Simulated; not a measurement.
The numbers below are computed, except where a source is named.
All-electron atom: U LXXXIII in [Ne] (the NIST ground configuration). Level of theory: Dirac Kohn-Sham, LB94 model potential, spin-unpolarised, spherical densities, finite nucleus; Fermi nuclear charge, rms radius 5.8571 fm (a radial shooting solver on a logarithmic mesh with Libxc functionals).

Radial electron density D(r) = 4 pi r^2 rho(r):

r (bohr)   D(r) (e/bohr)
0.0006021          11.01
0.0007237          14.22
0.0008699          18.25
0.001054           23.52
0.001267           29.77
0.001523           37.37
0.001845           46.88
0.002218           57.54
0.002666           69.65
0.00323            83.50
0.003883           97.34
0.004668           110.8
0.005656           123.2
0.006798           131.8
0.008171           136.0
0.009901           134.8
0.0119             128.7
0.01431            119.9
0.01733            111.7
0.02083            109.1
0.02504            114.5
0.03035            127.1
0.03648            139.3
0.04384            142.1
0.05312            127.7
0.06386            97.93
0.07676            61.85
0.093              29.87
0.1118             11.20
0.1344             3.017
0.1628            0.5044
0.1957           0.05617

D(r) has 2 maxima, at r = 0.00864, 0.0415 bohr, and minima at 0.0202 bohr, inside which lie 2.18 electrons.

Timing: the run behind this took 0.07 s of wall time on one thread (processor not recorded).
